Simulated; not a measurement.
C2H3NSi, SMILES `[C-]#[N+][C][SiH3]` (lower triplet) (charge 0, multiplicity 3). This triplet lies 0.36 eV below the relaxed singlet at the level frozen-core fic-MRCISD+Q@CASSCF(2e,2o)/cc-pVTZ.

Cartesian coordinates (Å):
SMILES: [C-]#[N+][C][SiH3]
```xyz
7

C      3.0711    -0.5727    -0.1633
N      1.8943    -0.3871     0.0392
C      0.6764    -0.2064     0.3020
Si    -1.0683     0.2107     0.0076
H     -1.7390     0.2803     1.3259
H     -1.6879    -0.8478    -0.8286
H     -1.1466     1.5230    -0.6828
```
Charge 0, spin multiplicity 3.

**Question.** Give the natural occupations of the active orbitals, the CASSCF energy and the corrected energy for frozen-core SC-NEVPT2@CASSCF(6e,6o)/cc-pVTZ // PBE0-D3(BJ)/def2-TZVP.

**Answer.** 
natural occupations: 1.94, 1.94, 1.00, 1.00, 0.06, 0.06
CASSCF energy: -420.8601 Ha
corrected energy: -421.3488 Ha
